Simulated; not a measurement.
`C#C[SiH2]C[SiH3]` + `OB[SiH3]` → `[SiH3]BOC[SiH3]` + `C#C[SiH3]`  (substitution at a C–Si bond)

Calculated with an electronic-structure code (gas phase, PBE0-D4/def2-TZVP geometries, no zero-point term in ΔE). CBS: MP2 limit from def2 TZ/QZ plus the TZ coupled-cluster correction, frozen cores. DFT in def2-TZVPP. B3LYP here is the variant with VWN-RPA as its local correlation; programs differ in this. One conformer a species, not always the lowest.

`C#C[SiH2]C[SiH3]`:

```xyz
13

C     2.775    1.598    1.486
C     1.975    0.773    1.117
Si    0.746   -0.453    0.545
C    -0.598    0.381   -0.444
Si   -1.926   -0.776   -1.083
H     3.484    2.323    1.814
H     1.450   -1.464   -0.285
H     0.172   -1.127    1.737
H    -1.066    1.147    0.182
H    -0.137    0.897   -1.293
H    -2.953   -0.027   -1.856
H    -1.326   -1.807   -1.971
H    -2.597   -1.465    0.051
```

`OB[SiH3]`:

```xyz
8

O     0.275   -1.795   -0.255
B     0.603   -0.574    0.220
Si   -0.628    0.997   -0.137
H     0.916   -2.478   -0.037
H     1.623   -0.442    0.850
H     0.119    2.062   -0.867
H    -1.073    1.589    1.158
H    -1.835    0.641   -0.931
```

`[SiH3]BOC[SiH3]`:

```xyz
14

Si   -2.364   -0.153    1.632
B    -0.762    0.055    0.412
O     0.337   -0.674    0.644
C     1.521   -0.601   -0.147
Si    1.540    0.547   -1.661
H    -3.573   -0.496    0.829
H    -2.648    1.143    2.314
H    -2.178   -1.200    2.673
H    -0.774    0.826   -0.518
H     2.342   -0.313    0.518
H     1.748   -1.617   -0.485
H     1.395    1.979   -1.299
H     0.520    0.168   -2.670
H     2.895    0.334   -2.242
```

`C#C[SiH3]`:

Cartesian coordinates in Å:
```
C 0.842 1.489 -0.959
C 0.324 0.573 -0.369
Si -0.459 -0.811 0.522
H 1.300 2.299 -1.480
H 0.392 -2.019 0.395
H -0.605 -0.453 1.954
H -1.795 -1.078 -0.064
```

```csv
level,ΔE (kcal/mol),difference from CCSD(T)/CBS
PBE-D4,26.3,-2.0
r2SCAN-D4,27.7,-0.6
B3LYP-D4,26.0,-2.3
ωB97X-V,26.7,-1.6
B3LYP,25.7,-2.6
HF/def2-TZVPP,26.9,-1.4
MP2/def2-TZVPP,30.1,1.8
CCSD(T)/def2-TZVPP,27.7,-0.6
SCS-MP2/def2-QZVPP,28.7,0.4
CCSD/CBS(def2),28.5,0.2
CCSD(T)/CBS,28.3,0
```

Largest T1 diagnostic among the species: 0.015.

From PBE to PBE0 (25 % exact exchange), in def2-TZVPP and without D4, ΔE moves by +1.5 kcal/mol. In def2-TZVPP, CCSD(T) changes the Hartree–Fock value by +0.7 kcal/mol (the triples alone add −0.2 kcal/mol) and MP2 changes it by +3.1 kcal/mol.

CCSD(T)/CBS has its own doubt, a few kJ/mol and more with outer-core shells, so smaller differences from it don't rank the levels.

Wall-clock times of runs on species here (7 to 14 atoms): PBE-D4/def2-TZVPP single point (4 runs), 0.85 to 4 s each; B3LYP-D4/def2-TZVPP single point (4 runs), 1.3 to 7.5 s each; r2SCAN-D4/def2-TZVPP single point (4 runs), 1.5 to 7.5 s each; PBE0-D4/def2-TZVP relaxation (4 runs), 4.9 to 26 s each; MP2/def2-QZVPP single point (4 runs), 4.9 to 46 s each; CCSD(T)/def2-TZVPP single point (4 runs), 6.5 s to 18 min each. They ran on 2 to 4 threads of Arm Neoverse V1 (where recorded). Some hosts were shared with other jobs. The program was a development build.
